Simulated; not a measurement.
# Energy profile

The step: CH₅ClO₂Si ([CH3][O][SiH]([OH])[Cl]) → SiHClO ([O][SiH][Cl]) + CH₄O ([CH3][OH]) (still joined by a long Si–O bond); bonds formed: O2–H5; bonds broken: O4–H5; bonds weakened to dative contacts: Si1–O2 (atoms numbered as in the saddle structure below).

| atom | x (Å) | y (Å) | z (Å) |
| --- | --- | --- | --- |
| Si1 | -0.4978 | 1.3942 | 0.2217 |
| O2 | 0.4884 | -0.1067 | 0.4989 |
| C3 | 0.3283 | -1.3888 | -0.1200 |
| O4 | 0.8091 | 2.0419 | -0.3209 |
| H5 | 1.1594 | 0.6138 | 0.0247 |
| H6 | -1.1254 | 1.7413 | 1.5071 |
| Cl7 | -2.0220 | 0.8316 | -1.0243 |
| H8 | 0.2480 | -1.2856 | -1.2028 |
| H9 | -0.5793 | -1.8430 | 0.2736 |
| H10 | 1.1914 | -1.9988 | 0.1421 |

Electronic energies by CCSD(T) at an estimated basis limit (MP2 extrapolated from triple and quadruple zeta, plus CCSD(T) − MP2 in triple zeta), on PBE0-D4/def2-TZVP structures; CH$_{5}$ClO$_{2}$Si, singlet; no counterpoise correction. Computed with an electronic-structure code (basis: def2-TZVPP and def2-QZVPP); correlated methods freeze the cores. Extrapolation: Hartree–Fock as exp(−7.88 √X), correlation as X^−2.97.

Problem. Give the profile in kcal/mol, counted from the start structure. (To be estimated.)

Solution. Computed:
| point | kcal/mol |
| --- | --- |
| start structure | 0.00 |
| saddle | 50.56 |
| end structure | 46.31 |
| separated: SiHClO (linked as [O][SiH][Cl]; Si1, O4, H6, Cl7; singlet) + CH$_{4}$O (linked as [CH3][OH]; O2, C3, H5, H8, H9, H10; singlet) | 73.64 |

No T1 diagnostic of these runs exceeds 0.019.

For scale, one of the runs: CCSD(T)/def2-TZVPP, 247 basis functions, launched by `dft run in.yaml --threads 4 --pin off --events-out ev --progress --plain --max-ram 9574MiB`. Time: 4.7 min of wall clock on 4 CPU threads of an AMD EPYC; the host was shared. Peak host memory: 5.1 GiB.
